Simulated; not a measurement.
A ladder of methods for CBrF3 (bromofluoroform)

The species is CBrF3 (5 atoms), meant as a singlet with charge 0. SMILES: `FC(F)(F)Br`. Geometry: relaxed at PBE0-D4/def2-TZVP.

Quantity: the atomisation enthalpy at 298 K, in kJ/mol. The values are calculated. The thermal term (zero-point and 298 K enthalpy, harmonic and unscaled) is that of PBE0-D4/def2-TZVP; the spin-orbit lowering of the free atoms at 298 K, 18.6 kJ/mol by their spectra, is taken off.

**The experiment to reproduce.** Active Thermochemical Tables gives the atomisation enthalpy at 298 K of the gas as 1719 kJ/mol.

```json
{"level": "HF/def2-SVP", "kind": "Hartree–Fock", "program": "unnamed code", "value (kJ/mol)": "1077", "computed − measured": "-642", "CPU time (all runs)": "2.6 s"}
{"level": "PBE/def2-SVP", "kind": "GGA", "program": "unnamed code", "value (kJ/mol)": "1889", "computed − measured": "+170", "CPU time (all runs)": "7.5 s"}
{"level": "r2SCAN/def2-SVP", "kind": "meta-GGA", "program": "unnamed code", "value (kJ/mol)": "1782", "computed − measured": "+63", "CPU time (all runs)": "18 s"}
{"level": "B3LYP/def2-SVP", "kind": "global hybrid", "program": "unnamed code", "value (kJ/mol)": "1734", "computed − measured": "+15", "CPU time (all runs)": "9.3 s"}
{"level": "CAM-B3LYP/def2-SVP", "kind": "range-separated hybrid", "program": "unnamed code", "value (kJ/mol)": "1772", "computed − measured": "+53", "CPU time (all runs)": "9.5 s"}
{"level": "B2PLYP/def2-SVP", "kind": "double hybrid", "program": "unnamed code", "value (kJ/mol)": "1701", "computed − measured": "-18", "CPU time (all runs)": "12 s"}
{"level": "PBE-QIDH/def2-SVP", "kind": "double hybrid", "program": "unnamed code", "value (kJ/mol)": "1698", "computed − measured": "-21", "CPU time (all runs)": "12 s"}
{"level": "RPA@PBE0/def2-SVP", "kind": "RPA", "program": "unnamed code", "value (kJ/mol)": "1528", "computed − measured": "-191", "CPU time (all runs)": "17 s"}
{"level": "CCSD/def2-SVP", "kind": "coupled cluster or CI", "program": "unnamed code", "value (kJ/mol)": "1572", "computed − measured": "-147", "CPU time (all runs)": "21 s"}
```

Nearest: B3LYP/def2-SVP (+15 kJ/mol); farthest: HF/def2-SVP (-642 kJ/mol). Computed less measured by kind, in kJ/mol (of the ab initio rows, those in def2-SVP): Hartree–Fock -642; GGA +170; meta-GGA +63; global hybrid +15; range-separated hybrid +53; double hybrid -21 to -18; RPA -191; coupled cluster or CI -147. In a finite basis correlated wave-function methods underbind, so their errors here aren't those of the basis-set limit. All-electron rows without a relativistic Hamiltonian named are non-relativistic. In the correlated wave-function rows the outer d shell of Br is correlated, in sets not made for it. CPU times are rough (shared hosts, several kinds of processor and program).

Hardware used for the timed runs behind this: one thread of Arm Neoverse V2. The machines were shared with other jobs. The program was a development build.
